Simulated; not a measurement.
Reaction (formal hydrolysis of a C–C bond): `Cc1ccccc1C(=O)O` + H₂O → `Cc1ccccc1O` + `O=CO`

Calculated with an electronic-structure code (gas phase, PBE0-D4/def2-TZVP geometries, no zero-point term in ΔE). CCSD(T)/CBS adds triple-zeta CCSD(T) − MP2 to the extrapolated MP2 energy (def2 sets, frozen cores). This one scheme is used for every species. DFT in def2-TZVPP. HSE06 is defined as in plane-wave codes. One conformer a species, not always the lowest.

CCSD(T)/CBS gives +13.0 kcal/mol.

Q: Another level gave +8.0 kcal/mol. Which?
A. HSE06-D4/def2-TZVPP
B. PBE0/def2-TZVPP
C. CCSD(T)/def2-TZVPP
D. PBE/def2-TZVPP

A: D. PBE 8.0, HSE06-D4 10.5, PBE0 9.3, CCSD(T)/def2-TZVPP 12.0 kcal/mol.

Largest T1 diagnostic among the species: 0.016.

From PBE to PBE0 (25 % exact exchange), in def2-TZVPP and without D4, ΔE moves by +1.3 kcal/mol. Leaving LDA and LC-ωPBE aside and taking each functional with its dispersion term where it has one, the values, not all of them listed here, spread over 2.0 kcal/mol, from PBE-D4 to PBE-QIDH. LDA lies +2.1 kcal/mol from PBE without D4. At CCSD(T), def2-SVP lies −3.6 kcal/mol from the extrapolated value and def2-TZVPP −1.1 kcal/mol.

CCSD(T)/CBS has its own doubt, a few kJ/mol and more with outer-core shells, so smaller differences from it don't rank the levels.

Wall-clock times of runs on species here: PBE0-D4/def2-TZVP vibrational analysis (3 runs), 0.8 s to 2.7 min each. They ran on 2 threads of AMD EPYC or AMD EPYC 7R13 (where recorded), plus one NVIDIA H100 GPU for one of the runs. Some shared hosts and GPUs; development build.
